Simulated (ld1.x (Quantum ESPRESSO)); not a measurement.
**Pseudopotential generation for chlorine: RRKJ, BP86, non-relativistic.**

```
Element                 : chlorine
Generator               : ld1.x (Quantum ESPRESSO) 7.5
Type                    : norm-conserving RRKJ (Kleinman–Bylander form)
Functional              : BP86
Relativity              : non-relativistic
Frozen core             : [He]
Valence charge          : 15
Reference configuration : 2s2 2p6 3s2 3p3 (charge +2)
Partial waves           : 2p (bound): rc 0.55 bohr; 3d channel at 0.35 Ry: rc 0.55 bohr; 2s (bound): rc 0.60 bohr
Local potential         : the s channel
Core correction         : full core density, not smoothed (it rises at the typed radius of 0.55 bohr, so ld1.x skipped the fit)
rho0                    : 0.01
```

Occupied shells without a wave of their own: 3p, 3s. They enter only through the test configuration that unscreens the potential, and ld1.x also counts them in the model core charge.

All-electron outer shells of the reference configuration (BP86, non-relativistic, ld1.x):

| shell | level (eV) | outermost node (bohr) | outermost maximum (bohr) |
| --- | --- | --- | --- |
| 2s | -279.05 | 0.12 | 0.36 |
| 2p | -219.73 | – | 0.30 |
| 3s | -44.81 | 0.56 | 1.26 |
| 3p | -31.78 | 0.53 | 1.36 |

(1) What does a ghost test show?

(2) Tests: 2s2 2p6 3s2 3p5; 2s2 2p6 3s2 3p4; 2s2 2p6 3s2 3p2; 2s2 2p6 3s2 3p5.3; 2s2 2p6 3s2 3p1; 2s2 2p5 3s2 3p5; 2s2 2p6 3s2 3p4.5. Which has the largest error in its energy relative to the reference configuration, and how large is it?

Answers

(1) No extra level below or beside the all-electron valence levels (p, d, s, f tested).

(2) 2s2 2p6 3s2 3p1, with -1113 meV (all-electron minus pseudo) on +90.76 eV.

ld1.x takes every shell without a wave as core, so the model core holds the 3p, 3s electrons as well and exchange and correlation see them twice. This cancels in the reference configuration, but the file is broken for other ones, and its errors say nothing about a proper core correction.

The calculation behind this took 3.8 s of wall time on one thread (processor not recorded).
